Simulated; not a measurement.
All-electron atom: the lead ion Pb2+ in [Hg]. Method: Dirac Kohn-Sham, PBE, spin-unpolarised, spherical densities, point nucleus; computed with a radial shooting solver on a logarithmic mesh with Libxc functionals.

Radial electron density D(r) = 4 pi r^2 rho(r):

r (bohr)  D(r) (e/bohr)
0.00179           28.61
0.002083          34.77
0.002425          41.92
0.002823          50.08
0.003287          59.19
0.003827          69.10
0.004455          79.52
0.005186          90.03
0.006037          100.0
0.007029          108.8
0.008182          115.5
0.009526          119.6
0.01118           120.5
0.01301           118.3
0.01515           114.0
0.01764           109.3
0.02053           106.5
0.0239            107.9
0.02783           114.9
0.03239           126.8
0.03771           140.5
0.0439            151.1
0.05111           153.8
0.0595            147.0
0.06927           134.3
0.08129           123.4
0.09463           123.1
0.1102            133.0
0.1282            143.7
0.1493            142.5
0.1738            124.6
0.2023            99.45
0.2356            83.50
0.2742            84.71
0.3192            94.41
0.3717            96.39
0.4327            83.08
0.5037            60.97
0.5911            40.85
0.6881            30.53
0.8011            26.34
0.9326            23.37
1.086             19.18
1.264             14.18
1.471             9.621
1.713             6.155
1.994             3.745
2.322             2.129
2.703             1.090
3.146            0.4829
3.692            0.1678
4.298           0.04827
5.004           0.01038
5.825          0.001585
6.782         0.0001634

D(r) has 4 maxima, at r = 0.0107, 0.0495, 0.137, 0.351 bohr, and minima at 0.0212, 0.0881, 0.251 bohr, inside which lie 2.03, 11.04, 30.13 electrons.

Time and hardware: the run behind this took 0.28 s on one thread (processor not recorded).
